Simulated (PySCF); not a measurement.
C₅H₆N₂.
Bonds: N1–C2, C2–C3 (aromatic), C3–C4 (aromatic), C4–C5 (aromatic), C5–N6 (aromatic), N6–C7 (aromatic), C2–C7 (aromatic). Hydrogens: H8, H9 on N1; H10 on C3; H11 on C4; H12 on C5; H13 on C7.

The same species was optimised twice, with GFN2-xTB and with PBE0-D3(BJ)/def2-SVP (PySCF), and the same property calculations (PySCF, gas phase) were run on both structures.

| coordinate | GFN2-xTB | PBE0-D3(BJ)/def2-SVP | change |
| --- | --- | --- | --- |
| C2–C7 (Å) | 1.400 | 1.410 | +0.010 |
| C5–N6 (Å) | 1.323 | 1.331 | +0.008 |
| C3–C4 (Å) | 1.382 | 1.389 | +0.007 |
| C4–C5 (Å) | 1.387 | 1.394 | +0.007 |
| N6–C7 (Å) | 1.316 | 1.323 | +0.007 |
| C2–C3 (Å) | 1.396 | 1.403 | +0.007 |
| N1–C2 (Å) | 1.375 | 1.376 | +0.001 |
| C4–C5–N6 (°) | 122.8 | 122.3 | -0.5 |
| N1–C2–C3 (°) | 121.6 | 122.1 | +0.5 |
| C3–C4–C5 (°) | 118.7 | 119.2 | +0.5 |
| C3–C2–C7 (°) | 117.0 | 116.6 | -0.4 |
| C2–C7–N6 (°) | 123.8 | 124.0 | +0.2 |
| C5–N6–C7 (°) | 118.6 | 118.8 | +0.2 |
| N1–C2–C7 (°) | 121.3 | 121.2 | -0.1 |
| C2–C3–C4 (°) | 119.1 | 119.1 | 0.0 |

Rotational constants: A = 5858, B = 2706, C = 1853 MHz (GFN2-xTB) against A = 5811, B = 2675, C = 1834 MHz (PBE0-D3(BJ)/def2-SVP).

On the GFN2-xTB structure: HOMO (eV) -6.21 [PBE0/pcSseg-1]; LUMO (eV) -0.50 [PBE0/pcSseg-1]; dipole (D) 3.45 [PBE0/pcSseg-1]; GIAO shielding of N1 (ppm) 197.8 [PBE0/pcSseg-1]; GIAO shielding of C2 (ppm) 39.9 [PBE0/pcSseg-1]; GIAO shielding of C3 (ppm) 64.1 [PBE0/pcSseg-1]; GIAO shielding of C4 (ppm) 58.4 [PBE0/pcSseg-1]; GIAO shielding of C5 (ppm) 42.8 [PBE0/pcSseg-1]; GIAO shielding of N6 (ppm) -96.1 [PBE0/pcSseg-1]; GIAO shielding of C7 (ppm) 47.3 [PBE0/pcSseg-1].

Task: What do these properties become on the PBE0-D3(BJ)/def2-SVP structure?

Result: 
```tsv
property	level	on GFN2-xTB	on PBE0-D3(BJ)/def2-SVP	change
HOMO (eV)	PBE0/pcSseg-1	-6.21	-6.22	-0.01
LUMO (eV)	PBE0/pcSseg-1	-0.50	-0.55	-0.05
dipole (D)	PBE0/pcSseg-1	3.45	3.46	+0.01
energy, GFN2-xTB geometry as zero (kcal/mol)	PBE0/pcSseg-1	0.0	-0.2	-0.2
GIAO shielding of N1 (ppm)	PBE0/pcSseg-1	197.8	196.1	-1.7
GIAO shielding of C2 (ppm)	PBE0/pcSseg-1	39.9	38.2	-1.7
GIAO shielding of C3 (ppm)	PBE0/pcSseg-1	64.1	62.4	-1.7
GIAO shielding of C4 (ppm)	PBE0/pcSseg-1	58.4	55.8	-2.6
GIAO shielding of C5 (ppm)	PBE0/pcSseg-1	42.8	40.7	-2.1
GIAO shielding of N6 (ppm)	PBE0/pcSseg-1	-96.1	-100.4	-4.3
GIAO shielding of C7 (ppm)	PBE0/pcSseg-1	47.3	44.8	-2.5
```

The heavy atoms differ by 0.011 Å rms after alignment. Among bonds between heavy atoms C2–C7 changes most (+0.010 Å). Changes are differences of the printed values. Neither structure is proved a minimum here.

Conformer computed: `[NH2:1][c:2]1[cH:3][cH:4][cH:5][n:6][cH:7]1`: H–N1–C2–C3 -162°, H–N1–C2–C3 -22°.

Wall times with 13 atoms in the input: PBE0/pcSseg-1 NMR shielding (2 runs), 12 to 15 s each; PBE0-D3(BJ)/def2-SVP geometry optimisation, 30 s. They ran on one thread (processor not recorded). The times give a sense of scale, and aren't a controlled comparison.
